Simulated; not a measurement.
Start from `BNC=C` and change one atom or group to get `C=C[NH][GeH2][F]`.

PBE0-D4/def2-TZVP geometries, multiplicity 1. Each molecule was computed in one conformer, which needn't be the lowest.

Scalar relativity is left out up to krypton.

| property | `BNC=C` |
| --- | --- |
| HOMO energy (PBE0/def2-TZVPP) / eV | -6.89 |
| HOMO energy (PBE/def2-TZVPP) / eV | -5.87 |
| LUMO energy (PBE/def2-TZVPP) / eV | -1.51 |
| HOMO–LUMO gap (PBE/def2-TZVPP) / eV | 4.36 |
| size of the dipole moment (B3LYP/def2-TZVPP) / D | 1.16 |
| LUMO energy (PBE0/def2-TZVPP) / eV | -0.54 |

Give the same properties after the change, and the shifts. (Estimate.)

The program gave:
```csv
property,`C=C[NH][GeH2][F]`,shift
HOMO energy (PBE0/def2-TZVPP) / eV,-6.33,0.56
HOMO energy (PBE/def2-TZVPP) / eV,-5.23,0.64
LUMO energy (PBE/def2-TZVPP) / eV,-0.63,0.88
HOMO–LUMO gap (PBE/def2-TZVPP) / eV,4.59,0.23
size of the dipole moment (B3LYP/def2-TZVPP) / D,2.04,0.88
LUMO energy (PBE0/def2-TZVPP) / eV,0.31,0.85
```

With PBE0 the HOMO rises by 0.56 eV and the LUMO rises by 0.85 eV, so the gap widens by about 0.29 eV. PBE moves the HOMO by 0.64 eV and ωB97M-V by 0.53 eV. Dipoles are sizes alone; their direction can turn.

B3LYP here is the variant with VWN-RPA as its local correlation; programs differ in this.

Positive LUMOs are unbound, so they and the gaps depend on the basis.

Wall times of runs on species here (10 to 11 atoms): PBE0-D4/def2-TZVPP single point (2 runs), 1.3 to 3.7 s each; B97M-V/def2-TZVPP single point, 3.3 s; wB97M-V/def2-TZVPP single point (2 runs), 3.9 to 13 s each; PBE0-D4/def2-TZVP relaxation (2 runs), 9 to 32 s each; PBE0-D4/def2-TZVP vibrational analysis, 56 s. They ran on 4 threads of AMD EPYC 7R43 or Arm Neoverse V1. The hosts were shared, so the times are rough. The program was a development build.
